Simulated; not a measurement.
The numbers below are computed, except where a source is named.
Cd II, 47 electrons, occupied as [Kr] 4d10 5s1. Level of theory: scalar-relativistic Kohn-Sham, PBE, spin-polarised, spherical densities, finite nucleus; open shells are filled with parallel spins first (spin-orbit coupling, left out, can overturn this in heavy ions); Fermi nuclear charge, rms radius 4.6087 fm (a radial shooting solver on a logarithmic mesh with Libxc functionals).

Normalised radial functions P(r) = r R(r), r in bohr:

r         4s down    5s up
0.003783   0.1482   0.0448
0.005046   0.1814   0.0548
0.00673    0.2165   0.0654
0.008976   0.2494   0.0754
0.01188    0.2723   0.0822
0.01584    0.2752   0.0831
0.02113    0.2419   0.0730
0.02818    0.1561   0.0470
0.03758    0.0091   0.0025
0.04973   -0.1802  -0.0547
0.06632   -0.3703  -0.1120
0.08846   -0.4568  -0.1375
0.118     -0.3273  -0.0972
0.1574     0.0483   0.0177
0.2082     0.4945   0.1516
0.2777     0.6958   0.2050
0.3704     0.3497   0.0854
0.494     -0.4298  -0.1572
0.6589    -1.1077  -0.3198
0.8788    -1.2136  -0.2144
1.163     -0.8309   0.1209
1.551     -0.3661   0.4926
2.068     -0.1015   0.6877
2.759     -0.0163   0.6362
3.68      -0.0013   0.4176
4.868     0.0000   0.1960
6.493     0.0000   0.0572
8.661     0.0000   0.0092

4s down: eigenvalue -114.71 eV, 3 radial nodes at r = 0.0381, 0.153, 0.426 bohr, <r> = 0.879 bohr, 90 % of the charge inside 1.28 bohr. 5s up: eigenvalue -13.473 eV, 4 radial nodes at r = 0.0381, 0.152, 0.413, 1.06 bohr, <r> = 2.64 bohr, 90 % of the charge inside 3.91 bohr.

The run behind this took 0.2 s (wall time) on one thread of Arm Neoverse V2. The host was shared with other jobs, which can slow a run.
